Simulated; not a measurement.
Reaction (substitution at a C–Ga bond): `[OH][Ga]([F])[CH2][SiH3]` + `OBF` → `FBOC[SiH3]` + `[OH][GaH][F]`

Program: an electronic-structure code. Geometries: PBE0-D4/def2-TZVP. ΔE: electronic, gas phase. CCSD(T)/CBS adds triple-zeta CCSD(T) − MP2 to the extrapolated MP2 energy (def2 sets, frozen cores). This one scheme is used for every species. For Ga outer-core shells are correlated without core-valence functions, which leaves a few kJ/mol of doubt a bond. Scalar relativity is left out up to krypton. One conformer a species, not always the lowest.

| level | ΔE (kJ/mol) |
| --- | --- |
| HF/def2-TZVPP | 103.7 |
| SCS-MP2/def2-QZVPP | 120.8 |

Task: What does CCSD(T)/CBS give? (An estimate is asked.)

Result: Computed: +122.8 kJ/mol. The listed levels differ from it by -19.1, -2.0 kJ/mol.

Largest T1 diagnostic among the species: 0.015.

From PBE to PBE0 (25 % exact exchange), in def2-TZVPP and without D4, ΔE moves by +4.5 kJ/mol. In def2-TZVPP, CCSD(T) changes the Hartree–Fock value by +15.2 kJ/mol (the triples alone add +1.2 kJ/mol) and MP2 changes it by +24.9 kJ/mol.

CCSD(T)/CBS has its own doubt, a few kJ/mol and more with outer-core shells, so smaller differences from it don't rank the levels.

Wall times of runs on species here (5 to 11 atoms): PBE0-D4/def2-TZVPP single point (4 runs), 1.6 to 3.9 s each; CCSD(T)/def2-TZVPP single point (4 runs), 9.5 s to 5.1 min each. They ran on 2 to 4 threads of Arm Neoverse V1 or Arm Neoverse V2 (where recorded). Some hosts were shared, so the times are rough. The program was a development build.
